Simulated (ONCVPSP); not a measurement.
**PBEsol ONCV dataset for Pm (Z = 61), fully relativistic all-electron reference.**

```
Element                 : Pm
Generator               : ONCVPSP 4.0.1
Type                    : optimised norm-conserving Vanderbilt (ONCV)
Functional              : PBEsol
Relativity              : fully relativistic
Frozen core             : [Kr] 4d10
Valence charge          : 15
Reference configuration : 4f5 5s2 5p6 6s2
Partial waves           : 5s+6s: rc 1.95 bohr, ncon 5, nbas 8, qcut 5.2 1/bohr, 2 projectors; 5p: rc 2.85 bohr, ncon 4, nbas 7, qcut 6.1 1/bohr, 2 projectors, debl 2.3 Ha; d scattering state at 0.07 Ha: rc 2.35 bohr, ncon 3, nbas 6, qcut 3.4 1/bohr, 1 projector; 4f: rc 1.10 bohr, ncon 4, nbas 9, qcut 16.7 1/bohr, 1 projector
Local potential         : polynomial inside 0.75 bohr (lpopt 5, dvloc0 0 Ha)
Core correction         : none
```

Open shells are filled in proportion to 2j + 1.

In the d channel the program set the typed energies aside and used 0.050 Ha (j = l + 1/2; the other j can differ).

All-electron outer shells of the reference configuration (PBEsol, scalar-relativistic, ld1.x):

```json
{"shell": "5s", "level (eV)": "-41.90", "outermost node (bohr)": "0.70", "outermost maximum (bohr)": "1.29"}
{"shell": "5p", "level (eV)": "-22.68", "outermost node (bohr)": "0.75", "outermost maximum (bohr)": "1.46"}
{"shell": "6s", "level (eV)": "-3.56", "outermost node (bohr)": "1.73", "outermost maximum (bohr)": "3.72"}
{"shell": "4f", "level (eV)": "-2.19", "outermost node (bohr)": "–", "outermost maximum (bohr)": "0.64"}
```

Calculated quality:

```json
{
 "Cutoffs needed": "111 Ha and 131 Ha (the cutoffs (Ha) at which the residual kinetic energy of the hardest occupied pseudo-wave falls to 1 and 0.1 mHa per electron)",
 "Ghost test": "ghosts flagged at negative energy: s at -618.5 eV, p3/2 at -182.8 eV, d5/2 at -35.6 eV, p1/2 at -156.1 eV, d3/2 at -33.5 eV; GHOST(+) flagged for s at 182.6 eV; a true bound ghost makes a file unfit for plane-wave use",
 "Configuration tests": "tests left out (the all-electron energies of this program are off by 10 to 40 meV for near-neutral 4f atoms)"
}
```

Generation and tests took about 6.4 s on one core of a shared server CPU.
